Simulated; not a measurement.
Reactions of C$_{3}$H$_{6}$B$_{2}$ (`C#CBBC`).

Calculated with an electronic-structure code (gas phase, PBE0-D4/def2-TZVP geometries, no zero-point term in ΔE). CCSD(T)/CBS adds triple-zeta CCSD(T) − MP2 to the extrapolated MP2 energy (def2 sets, frozen cores). This one scheme is used for every species, atoms too. DFT in def2-TZVPP. No spin–orbit coupling; open shells (•) take unrestricted orbitals. Spin–orbit coupling would lower the free atoms: a little for B, C. Bonds to Ge are less sure, by a few kJ/mol each and by 10 to 20 or more in all where they break to atoms, as the def2 sets lack core-valence functions. Scalar relativity is left out up to krypton. One conformer a species, not always the lowest.

| reaction | r2SCAN-D4 (kcal/mol) | B2PLYP (kcal/mol) |
| --- | --- | --- |
| `C#CBBC` + H₂ → `BC#C` + `BC` | -3.1 | -6.8 |
| `C#CBBC` + NH₃ → `CBBN` + acetylene | -14.5 | -16.3 |
| `C#CBBC` + `[SiH3][GeH3]` → `C[BH][GeH2][SiH3]` + `BC#C` | 0.2 | -0.5 |
| `C#CBBC` + `O=C(O)O` → `CBOC(=O)O` + `BC#C` | -27.8 | -30.3 |
| `C#CBBC` → 2 B• + 3 C• + 6 H• | 1072.0 | 1058.4 |
| `C#CBBC` + H₂O → `CBBO` + acetylene | -13.5 | -15.5 |
| `C#CBBC` → `BC(B)=C=C` | 1.0 | 1.7 |
| `C#CBBC` + CH₃OH → `CBBOC` + acetylene | -15.3 | -17.0 |
| `C#CBBC` + `CCS` → `CBSCC` + `BC#C` | -25.6 | -26.1 |
| `C#CBBC` + `[SH][GeH3]` → `CB[S][GeH3]` + `BC#C` | -23.9 | -24.6 |

Problem. Give the CCSD(T)/CBS values in the same order. (Best estimate.)

Solution. The program gave: -5.6, -16.6, -1.8, -29.7, 1056.0, -14.9, 2.8, -17.6, -26.2, -24.9 kcal/mol.

Largest T1 diagnostic: 0.014, for `CBOC(=O)O`.

Wall-clock times of runs on species here (2 to 14 atoms): PBE0-D4/def2-TZVPP single point (20 runs), 0.05 to 7.5 s each; r2SCAN-D4/def2-TZVPP single point (20 runs), 0.2 to 10 s each; CCSD(T)/def2-TZVPP single point (20 runs), 0.1 s to 9.9 min each; PBE0-D4/def2-TZVP vibrational analysis (15 runs), 0.15 s to 7.4 min each. They ran on 2 to 4 threads of various AMD EPYC, Arm Neoverse and Intel Xeon processors (where recorded). Some hosts were shared, so the times are rough. The program was a development build.
